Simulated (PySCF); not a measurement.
## Field gradients at the hydrogen positions

C4H5F3SSi.
Z-matrix (Å and degrees, GFN2-xTB geometry), rows numbered from 1:
```
F 
C   1  1.3507
F   2  1.3515  1  105.16
F   2  1.3421  1  106.17  3   112.19
C   2  1.4772  1  111.96  3  -121.96
C   5  1.3409  2  122.30  1  -125.59
S   6  1.7186  5  120.74  2  -179.84
C   7  1.8265  6   99.12  5     0.11
Si  5  1.8744  2  121.10  1    54.54
H   6  1.0792  5  124.71  2     0.48
H   8  1.0870  7  106.43  6   122.48
H   8  1.0867  7  106.52  6  -122.80
H   9  1.4617  5  112.91  2    64.88
H   9  1.4619  5  112.53  2   -65.41
```

Level: PBE0/pcSseg-1 (PySCF, non-relativistic); Q(2H) = 0.00286 b; rigid geometry, the same for H and D, with no vibrational averaging.

**Question.** Rank these positions by the coupling χzz of a deuteron there, largest first.
A. H13 (Si–H hydrogen)
B. H12 (methylene hydrogen)
C. H10 (vinylic hydrogen)

**Answer.** C (217 kHz), B (213 kHz), A (109 kHz).

**Question.** Tabulate Vzz, the asymmetry η and χzz = 234.96 MHz × Q × Vzz for every hydrogen position.

**Answer.** 
| atom | bonded to | bond length (Å) | Vzz (au) | η | χzz (kHz) |
| --- | --- | --- | --- | --- | --- |
| H10 | C6 | 1.079 | 0.3235 | 0.05 | 217 |
| H11 | C8 | 1.087 | 0.3162 | 0.05 | 213 |
| H12 | C8 | 1.087 | 0.3168 | 0.05 | 213 |
| H13 | Si9 | 1.462 | 0.1616 | 0.02 | 109 |
| H14 | Si9 | 1.462 | 0.1615 | 0.02 | 109 |

**Question.** Average by the element that carries the hydrogen.

**Answer.** on C: 214 kHz over 3 positions, mean bond length 1.084 Å; on Si: 109 kHz over 2 positions, mean bond length 1.462 Å.

Isolated species at its GFN2-xTB geometry, gas phase. GFN2-xTB bond lengths can be off by several hundredths of an ångström, more for odd bonds, and the gradients follow them. The small basis limits the accuracy of the gradients.

Time and hardware: the PBE0/pcSseg-1 NMR shielding run behind this (14 atoms in its input) needed 49 s on one thread of Arm Neoverse N1, with a peak memory of 0.84 GiB. The host was shared, so the time is rough.
